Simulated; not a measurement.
Species: Pu II. Configuration: [Hg] 5f6 6p4 7s1 7p2 (not the ground configuration). Calculated with a radial shooting solver on a logarithmic mesh with Libxc functionals: scalar-relativistic Kohn-Sham, LDA (Slater exchange, Perdew-Zunger correlation), spin-polarised, spherical densities, finite nucleus; open shells are filled with parallel spins first (spin-orbit coupling, left out, can overturn this in heavy ions); Fermi nuclear charge, rms radius 5.8948 fm.

X-ray form factor f0, the Fourier transform of the density (f0(0) = 93):

| sin(theta)/lambda (1/angstrom) | f0 (electrons) |
|---|---|
| 0.05 | 91.320 |
| 0.1 | 87.488 |
| 0.15 | 83.209 |
| 0.2 | 78.975 |
| 0.25 | 74.742 |
| 0.3 | 70.573 |
| 0.4 | 62.940 |
| 0.5 | 56.558 |
| 0.6 | 51.235 |
| 0.8 | 42.788 |
| 1 | 36.386 |
| 1.25 | 30.175 |
| 1.5 | 25.188 |
| 2 | 18.204 |

Time and hardware: the run behind this took 0.45 s (wall time) on one thread (processor not recorded).
